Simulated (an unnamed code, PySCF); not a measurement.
Gas-phase reaction R1 + R2 → P1, each structure at its B3LYP-D3(BJ)/def2-TZVP stationary point, reached from a drawn start (curvature not checked).
P1, CH6O (SMILES C.O) (charge 0, multiplicity 1):
```csv
atom,x (Å),y (Å),z (Å)
C,-0.7673,-0.6225,-0.6321
H,-0.9912,0.3929,-0.3076
H,0.1957,-0.6463,-1.1415
H,-1.5432,-0.9613,-1.3165
H,-0.7400,-1.2878,0.2309
O,1.4053,1.2308,1.3757
H,0.8688,0.4324,1.3349
H,1.5720,1.4618,0.4562
```
R1: CH4 (SMILES C), charge 0, multiplicity 1.
R2: H2O (SMILES O), charge 0, multiplicity 1.

P less R. No zero-point or thermal terms. One arrangement of each flexible species, with no search for the lowest. No counterpoise correction.

Correlated levels freeze the cores. CBS: X⁻³ extrapolation of the correlation energy, Hartree–Fock from the larger set.

Run with the unnamed code; PySCF for the D3/D4 terms. No computed number here is a measurement.

```tsv
level	reaction energy (meV)
HF/aug-cc-pVQZ	15.7
BLYP-D4/def2-TZVPPD	-16.8
revPBE-D4/def2-TZVPPD	-21.0
B3LYP/def2-TZVPPD	4.4
BHLYP-D3(BJ)/def2-TZVPPD	-35.5
MP2/aug-cc-pVDZ	-43.0
MP2/aug-cc-pVQZ	-31.6
SCS-MP2/aug-cc-pVQZ	-21.8
CCSD(T)/CBS(aug-cc-pVTZ, aug-cc-pVQZ)	[?]
```

**Question.** Fill in the missing entries.

**Answer.** 
- CCSD(T)/CBS(aug-cc-pVTZ, aug-cc-pVQZ), reaction energy (meV): -33.6
